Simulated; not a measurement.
All-electron atom: the plutonium ion Pu32+ in [Kr] 4d10 4f14 5s2. Method: scalar-relativistic Kohn-Sham, LDA (Slater exchange, VWN5 correlation), spin-polarised, spherical densities, finite nucleus; Fermi nuclear charge, rms radius 5.8948 fm; computed with a radial shooting solver on a logarithmic mesh with Libxc functionals.

Radial electron density D(r) = 4 pi r^2 rho(r):

```
   r/bohr * D(r) (the largest magnitude, 183, reaches the edge; | marks zero)
 0.000784 |    *
 0.001021 |       *
 0.001319 |         *
 0.001703 |             *
   0.0022 |                  *
 0.002865 |                       *
 0.003701 |                             *
 0.004781 |                                  *
 0.006176 |                                      *
 0.008042 |                                        *
  0.01039 |                                       *
  0.01342 |                                    *
  0.01733 |                                   *
  0.02257 |                                       *
  0.02916 |                                               *
  0.03766 |                                                      *
  0.04865 |                                                    *
  0.06335 |                                            *
  0.08183 |                                            *
   0.1057 |                                                   *
   0.1365 |                                                 *
   0.1778 |                                   *
   0.2297 |                                 *
   0.2967 |                                    *
   0.3832 |                          *
    0.499 |          *
   0.6446 |  *
   0.8327 |*
    1.076 *
    1.401 *
```

D(r) has 4 maxima, at r = 0.00824, 0.0411, 0.116, 0.285 bohr, and minima at 0.0168, 0.0732, 0.207 bohr, inside which lie 1.84, 10.85, 30.49 electrons.

Cost: the run behind this needed 0.23 s on one thread (processor not recorded).
